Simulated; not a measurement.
Task: These are the eigenvalues of the occupied orbitals of an atom or ion with whole-number occupations (hartree). Method: scalar-relativistic Kohn-Sham, PBEsol, spin-polarised, spherical densities, finite nucleus; Fermi nuclear charge, rms radius of each element as measured or else 0.836 A^(1/3) + 0.57 fm; computed with a radial shooting solver on a logarithmic mesh with Libxc functionals.

1s up: -5381.481
1s down: -5381.478
2s up: -1052.303
2s down: -1052.299
2p up: -844.0465
2p down: -844.0417
3s up: -280.7965
3s down: -280.7465
3p up: -224.1851
3p down: -224.1317
3d up: -181.9451
3d down: -181.9019
4s up: -82.47266
4s down: -82.43813
4p up: -64.03324
4p down: -64.00244
4d up: -47.93731
4d down: -47.90268
4f up: -31.78689
4f down: -31.73627
5s up: -26.51773
5s down: -26.36816
5p up: -20.50382
5p down: -20.32160
5d up: -14.82766
5d down: -14.62143
6s up: -10.89953
6s down: -10.67582
5f up: -9.38818
6p up: -8.94535

Which element is it, and in what charge state? The configuration may be excited. Open shells, if any, are filled with parallel spins first.

Result: Z = 101, mendelevium, charge +14: Md14+ in [Hg] 5f6 6p1. The list shows which subshells hold electrons but not how many an open one holds; the 1s level, -5381.5 hartree, gives Z - s = 103.7 by -(Z - s)^2/2, which with screening and relativity narrows Z to a few neighbours, and the depths of the outer levels then fix element, charge and occupations together.

Time and hardware: the run behind this needed 0.31 s of wall time on one thread (processor not recorded).
